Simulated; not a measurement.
Basis-set extrapolation for C2H9BSi, SMILES `CB(C)[SiH3]` (PBE0-D4/def2-TZVP geometry, frozen core). Multiplicity 1, RHF reference.

```csv
,def2-TZVPP,def2-QZVPP
HF,-394.632168,-394.646145
MP2 correlation,-0.586753,-0.624413
CCSD(T) correlation,-0.672198,not run
```

Energies in hartree. Use E(X) = E(∞) + A·exp(−7.88·√X) for Hartree–Fock and E(X) = E(∞) + B·X^(−2.97) for correlation, with X = 3 and 4, and add CCSD(T) minus MP2 of the smaller set to the MP2 limit.

Problem. What is the CCSD(T) energy at the basis-set limit?

Solution. HF limit: -394.646145 + (-0.013977) × 0.13774 = -394.64807. MP2 limit: -0.624413 + (-0.037660) × 0.74074 = -0.65231. Higher-order term: -0.672198 − (-0.586753) = -0.08544. Total: -395.38582 hartree, 213.9 kJ/mol below CCSD(T)/def2-TZVPP.

Wall times of runs on this molecule (13 atoms): PBE0-D4/def2-TZVPP single point, 2.2 s; PBE0-D4/def2-TZVP vibrational analysis, 1.8 min. They ran on 4 threads of Arm Neoverse V2. The hosts were shared with other jobs. The program was a development build.
